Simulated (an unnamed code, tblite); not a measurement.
Cost and result up the ladder for Cu(C2H4)(SiH3) (C₂H₇CuSi) (11 atoms). Total charge 0; singlet. Geometry: PBE0-D4/def2-SVP.

| atom | x (Å) | y (Å) | z (Å) |
| --- | --- | --- | --- |
| Cu1 | -0.0351 | -0.0415 | 0.1048 |
| C2 | 0.8249 | 0.0790 | -1.8431 |
| C3 | 0.2652 | 1.2797 | -1.5420 |
| H4 | 1.8860 | -0.1198 | -1.6581 |
| H5 | 0.2747 | -0.6837 | -2.4044 |
| H6 | -0.7562 | 1.5280 | -1.8498 |
| H7 | 0.8548 | 2.0919 | -1.1037 |
| Si8 | -0.6978 | -0.8618 | 2.1593 |
| H9 | -0.2345 | -2.2717 | 2.4306 |
| H10 | -2.1903 | -0.9222 | 2.3629 |
| H11 | -0.1917 | -0.0779 | 3.3435 |

The unnamed code on 4 threads of Arm Neoverse V1 on a shared host; xTB runs through tblite. Times are rough, summed over both states, and most runs start from the orbitals of an earlier one. PBE0-D4/def2-TZVP serves as the yardstick here, not as an exact answer. The other state is a triplet.

The xTB rows come from tblite.

xTB has no spin-polarisation term.

| level | functions | wall time | vertical triplet (eV) | difference from PBE0-D4/def2-TZVP (eV) |
| --- | --- | --- | --- | --- |
| GFN2-xTB | 33 | – | 2.76 | -0.20 |
| GFN1-xTB | 40 | – | 2.79 | -0.17 |
| PBE-D4/def2-TZVP | 186 | 5.5 s | 2.92 | -0.05 |
| PBE0-D4/def2-TZVP | 186 | 11 s | 2.97 | 0.00 |
| r2SCAN-D4/def2-TZVP (with forces) | 186 | 14 s | 2.84 | -0.13 |
